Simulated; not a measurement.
Results of a calculation; reference values are marked as such.
All-electron atom: Cf III in [Rn] 5f9 7s1 (not the ground configuration). Level of theory: non-relativistic Kohn-Sham, PBE, spin-polarised, spherical densities, point nucleus; open shells are filled with parallel spins first (spin-orbit coupling, left out, can overturn this in heavy ions); relativity is left out, which matters for an element this heavy (a radial shooting solver on a logarithmic mesh with Libxc functionals).

Normalised radial functions P(r) = r R(r), r in bohr:

```
   r/bohr * 6s down (the largest magnitude, 0.975, reaches the edge; | marks zero)
0.0005137                             *
0.0006029                             |*
0.0007075                             |*
0.0008303                             |*
0.0009665                             |*
 0.001134                             |*
 0.001331                             |*
 0.001562                             |*
 0.001833                             | *
 0.002151                             | *
 0.002524                             | *
 0.002939                             | *
 0.003449                             | *
 0.004047                             |  *
 0.004749                             |  *
 0.005573                             |  *
  0.00654                             |  *
 0.007675                             |  *
 0.008935                             |  *
  0.01049                             |  *
   0.0123                             |  *
  0.01444                             | *
  0.01695                             |*
  0.01989                             *
  0.02334                            *|
  0.02717                          *  |
  0.03188                         *   |
  0.03741                        *    |
   0.0439                        *    |
  0.05152                        *    |
  0.06046                          *  |
  0.07095                             *
   0.0826                             |  *
  0.09693                             |     *
   0.1137                             |      *
   0.1335                             |      *
   0.1566                             |   *
   0.1838                           * |
   0.2157                      *      |
   0.2511                   *         |
   0.2947                    *        |
   0.3458                         *   |
   0.4058                             |   *
   0.4763                             |          *
   0.5589                             |              *
   0.6559                             |           *
   0.7635                             |  *
    0.896                     *       |
    1.052          *                  |
    1.234   *                         |
    1.448  *                          |
    1.699     *                       |
    1.994           *                 |
    2.322                 *           |
    2.724                      *      |
    3.197                          *  |
    3.752                            *|
    4.403                             *
    5.167                             *
    6.063                             *
    7.058                             *
    8.283                             *
     9.72                             *
    11.41                             *
```

6s down: eigenvalue -55.377 eV, 5 radial nodes at r = 0.0195, 0.0720, 0.176, 0.376, 0.799 bohr, <r> = 1.54 bohr, 90 % of the charge inside 2.18 bohr.

The calculation behind this took 0.59 s of wall time on one thread (processor not recorded).
